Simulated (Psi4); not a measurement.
The Psi4 input:
```
memory 2 GB

molecule {
0 2
  Si    1.03583218   -0.57410564    0.02759601
  Si   -0.91279373    0.45080866   -0.02322225
  H     2.01510290    0.57473686    0.02004404
  H    -1.72650590    1.69062149   -0.06058800
  H    -2.01113526   -0.53920072   -0.02068878
}

set basis cc-pvdz
set reference uks

energy('m06-2x')
print_variables()
```

What is the computed dipole moment (M06-2X/cc-pVDZ (Psi4 1.11))?

1.13 D

Estimate the total energy that M06-2X/cc-pVDZ returns for this input.

-580.6205 Eh

Predict the nuclear repulsion energy, which depends only on the nuclear charges and positions.

69.5369 Eh

The dipole moment and total energy belong to the state on which the SCF converged, which isn't shown to be the lowest.
